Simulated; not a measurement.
Consider the redistribution: `SCBCl` + `BC1CO1` → `BCS` + `ClBC1CO1`.

Program: an electronic-structure code. Geometries: PBE0-D4/def2-TZVP. ΔE: electronic, gas phase. CBS: MP2 limit from def2 TZ/QZ plus the TZ coupled-cluster correction, frozen cores. DFT in def2-TZVPP. B3LYP here is the variant with VWN-RPA as its local correlation; programs differ in this. Each species was taken in one conformer, which may not be the lowest.

Task: Is it downhill or uphill in electronic energy at CCSD(T)/CBS, and by how much? (Estimate.)

Result: the program gave: Uphill: ΔE = +0.05 eV.

Task: What do these levels give: revPBE-D4, r2SCAN-D4, B3LYP-D4, r2SCANh-D4, ωB97X-V, ωB97M-V, r2SCAN, LC-ωPBE, MP2/def2-TZVPP, SCS-MP2/def2-TZVPP, CCSD(T)/def2-TZVPP, HF/CBS(def2)? (An estimate is asked.)

Result: the program gave: revPBE-D4 0.04, r2SCAN-D4 0.05, B3LYP-D4 0.05, r2SCANh-D4 0.05, ωB97X-V 0.05, ωB97M-V 0.05, r2SCAN 0.05, LC-ωPBE 0.06, MP2/def2-TZVPP 0.06, SCS-MP2/def2-TZVPP 0.06, CCSD(T)/def2-TZVPP 0.06, HF/CBS(def2) 0.08 eV.

Largest T1 diagnostic among the species: 0.012.

Leaving LDA and LC-ωPBE aside and taking each functional with its dispersion term where it has one, the values, not all of them listed here, spread over 0.02 eV, from B97M-V to B2PLYP.

Wall times of runs on species here (8 to 9 atoms): revPBE-D4/def2-TZVPP single point (4 runs), 1.6 to 3.3 s each; PBE0-D4/def2-TZVP vibrational analysis (4 runs), 62 s to 3.1 min each. They ran on 2 threads of various AMD EPYC, Arm Neoverse and Intel Xeon processors. The hosts were shared with other jobs. The program was a development build.
